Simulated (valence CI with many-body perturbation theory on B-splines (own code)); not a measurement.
Bk LXXXIV: what the settings do

Computed by configuration interaction combined with many-body perturbation theory (CI+MBPT): four valence electrons over a frozen Dirac-Fock core [Ne], radial functions for each j: 6 s, 6 p, 5 d, 3 f, 1 g, with the one-electron correlation potential Σ1, the two-electron term Σ2, the three-electron term Σ3, Breit, model QED; selected CI, second order for the rest, scaled by the run's own slope (own B-spline code, finite nucleus).

The last digits are not significant, and no measured levels were compared; by estimate large intervals hold to a few tenths of a per cent, small ones and those within an open d or f shell to about a per cent.

The reference run has the lowest level (3s^2 3p1/2^2) J=0 and an ionisation energy of 13093.4 eV. Its largest variational space holds 9998 state functions.

Levels are named by their leading jj configuration (3d3/2^4 stands for four electrons in 3d with j = 3/2), which in mixed levels can hold well under half, so a name can repeat and another be missing.

Changed runs:
A. logarithmic knot step 0.27 → 0.4
B. highest l in the core sums 6 → 4; lowest core n in screening and Σ2 1 → 4
C. cutoff of virtual states (hartree) 18818 → 25200
D. start configuration 3s2 3p2 → 3s2 4p2 (bad on purpose)

Excitation energies of the reference run in cm⁻¹, and shifts in cm⁻¹:

| Level | Reference | A | C |
| --- | --- | --- | --- |
| (3s^2 3p1/2 3p3/2) J=1 | 10929000 | -9.0 | +44 |
| (3s^2 3p1/2 3p3/2) J=2 | 11025600 | -9.0 | +44 |
| (3s 3p1/2^2 3p3/2) J=2 | 13098400 | -43 | +81 |
| (3s 3p1/2^2 3p3/2) J=1 | 13354300 | -36 | +77 |
| (3s^2 3p1/2 3d3/2) J=2 | 13432700 | -17 | +69 |
| (3s^2 3p1/2 3d3/2) J=1 | 14023400 | -24 | +73 |
| (3s 3p1/2^2 3d3/2) J=1 | 15657700 | -50 | +104 |
| (3s 3p1/2^2 3d3/2) J=2 | 15747800 | -50 | +104 |
| (3s^2 3p1/2 3d5/2) J=2 | 15946600 | -19 | +71 |
| (3s^2 3p1/2 3d5/2) J=3 | 15974900 | -19 | +71 |
| (3s 3p1/2^2 3d5/2) J=3 | 18120400 | -53 | +106 |
| (3s 3p1/2^2 3d5/2) J=2 | 18287100 | -53 | +106 |
| Ionisation energy (eV) | 13093.4 | -0.0035 | +0.0086 |

Run B: It gave no result: the setting left no core shell for the response of the core. The program said: "need at least one array to concatenate".

Run D: It gave no result: the start configuration must fill the lowest shells above the core. The program said: "4p is not the lowest shell of its kind above the core".

Timing: 4 of the runs behind this (1 unconverged or failed) lasted 13 to 21 s of wall time each, on one thread of Arm Neoverse N1. The hosts were shared with other jobs, which can slow a run.
